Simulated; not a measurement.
The numbers below are computed, except where a source is named.
Si3+, 11 electrons, occupied as [Ne] 3s1. Code: a radial shooting solver on a logarithmic mesh with Libxc functionals. Model: non-relativistic Kohn-Sham, r2SCAN, spin-polarised, spherical densities, point nucleus; open shells are filled with parallel spins first; meta-GGA in the generalised Kohn-Sham scheme.

Unscreened Slater integrals over Kohn-Sham orbitals (eV). They are taken over the spin-up orbitals.

integral     value
F0(3s,3s)   13.220
F0(3s,2p)   17.365
G1(3s,2p)   1.3406
F0(3s,2s)   17.250
G0(3s,2s)   1.0649
F0(3s,1s)   19.015
G0(3s,1s)  0.52411
F0(2p,2p)   46.864
F2(2p,2p)   21.542
F0(2p,2s)   44.908
G1(2p,2s)   26.818
F0(2p,1s)   66.002
G1(2p,1s)   8.9304
F0(2s,2s)   43.643
F0(2s,1s)   61.711
G0(2s,1s)   4.9935
F0(1s,1s)   229.43

Run time: the calculation behind this took 0.1 s of wall time on one thread (processor not recorded).
